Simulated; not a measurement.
The numbers below are computed, except where a source is named.
Ca IV, 17 electrons, occupied as [He] 2s2 2p5.5 3s2 3p5 3d0.5 (fractional occupations, a model configuration). Code: a radial shooting solver on a logarithmic mesh with Libxc functionals. Model: non-relativistic Kohn-Sham, TPSS, spin-polarised, spherical densities, point nucleus; open shells are filled with parallel spins first; meta-GGA in the generalised Kohn-Sham scheme.

Normalised radial functions P(r) = r R(r), r in bohr:

| r | 2p down | 3d up | 3d down |
|---|---|---|---|
| 0.00323 | 0.0025 | 0.0000 | 0.0000 |
| 0.004207 | 0.0043 | 0.0000 | 0.0000 |
| 0.005434 | 0.0071 | 0.0000 | 0.0000 |
| 0.007075 | 0.0118 | 0.0000 | 0.0000 |
| 0.00914 | 0.0192 | 0.0000 | 0.0000 |
| 0.0119 | 0.0318 | 0.0001 | 0.0001 |
| 0.01537 | 0.0512 | 0.0002 | 0.0002 |
| 0.02002 | 0.0830 | 0.0004 | 0.0003 |
| 0.02586 | 0.1308 | 0.0007 | 0.0007 |
| 0.03367 | 0.2057 | 0.0015 | 0.0015 |
| 0.04349 | 0.3124 | 0.0031 | 0.0030 |
| 0.05664 | 0.4679 | 0.0063 | 0.0062 |
| 0.07316 | 0.6694 | 0.0124 | 0.0120 |
| 0.09526 | 0.9271 | 0.0240 | 0.0234 |
| 0.1231 | 1.2064 | 0.0444 | 0.0433 |
| 0.1602 | 1.4803 | 0.0806 | 0.0785 |
| 0.207 | 1.6647 | 0.1372 | 0.1337 |
| 0.2695 | 1.6915 | 0.2246 | 0.2190 |
| 0.3482 | 1.5169 | 0.3413 | 0.3331 |
| 0.4533 | 1.1562 | 0.4903 | 0.4788 |
| 0.5856 | 0.7319 | 0.6444 | 0.6293 |
| 0.7564 | 0.3677 | 0.7795 | 0.7619 |
| 0.985 | 0.1338 | 0.8475 | 0.8310 |
| 1.272 | 0.0352 | 0.8097 | 0.8023 |
| 1.657 | 0.0054 | 0.6688 | 0.6730 |
| 2.14 | 0.0005 | 0.4643 | 0.4805 |
| 2.787 | 0.0000 | 0.2581 | 0.2769 |
| 3.6 | 0.0000 | 0.1104 | 0.1226 |
| 4.687 | 0.0000 | 0.0311 | 0.0363 |
| 6.055 | 0.0000 | 0.0056 | 0.0070 |
| 7.884 | 0.0000 | 0.0005 | 0.0007 |

2p down: eigenvalue -385.98 eV, 0 radial nodes, <r> = 0.324 bohr, 90 % of the charge inside 0.533 bohr. 3d up: eigenvalue -33.451 eV, 0 radial nodes, <r> = 1.36 bohr, 90 % of the charge inside 2.21 bohr. 3d down (empty): eigenvalue -31.542 eV, 0 radial nodes, <r> = 1.39 bohr, 90 % of the charge inside 2.29 bohr.

Timing: the calculation behind this took 0.13 s of wall time on one thread (processor not recorded).
